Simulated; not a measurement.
Valence configurations of Fm (all share [Rn]). Calculated with a radial shooting solver on a logarithmic mesh with Libxc functionals: non-relativistic Kohn-Sham, BLYP, spin-unpolarised, spherical densities, point nucleus; relativity is left out, which matters for an element this heavy. Energies are relative to 5f12 7s2; eigenvalues in eV.

valence           E (eV)    e(5f)   e(6d)   e(7p)   e(7s)
5f12 7s2           0.000  -13.681       -       -  -3.194
5f12 7s1 7p1       2.103  -14.827       -  -1.627  -3.805
5f12.5 7s1.5      -4.431   -9.933       -       -  -2.675
5f12 6d1 7s1       1.298  -12.062  -1.243       -  -2.729
5f11 6d1 7s2      13.690  -19.110  -3.303       -  -3.526
5f11 7s2 7p1      16.464  -22.519       -  -2.067  -4.749
5f10.5 7s1.5 7p2  29.205  -27.454       -  -2.663  -5.700
5f10 6d2 7s2      31.608  -24.392  -4.358       -  -3.740
5f10 6d2.5 7s1.5  31.401  -23.259  -3.631       -  -3.415
5f13 6d1          -5.334   -6.543  -0.460       -       -

NIST lists [Rn] 5f12 7s2 as the ground configuration; this level of theory puts 5f13 6d1 lower, by 5.334 eV. The energies are those of spherical spin-averaged densities, not of single terms. Relativity is left out, which favours d and f over s occupation in heavy atoms.

Run times: 10 timed runs behind this took 0.15 to 0.19 s of wall time each (median 0.16 s), on one thread (processor not recorded).
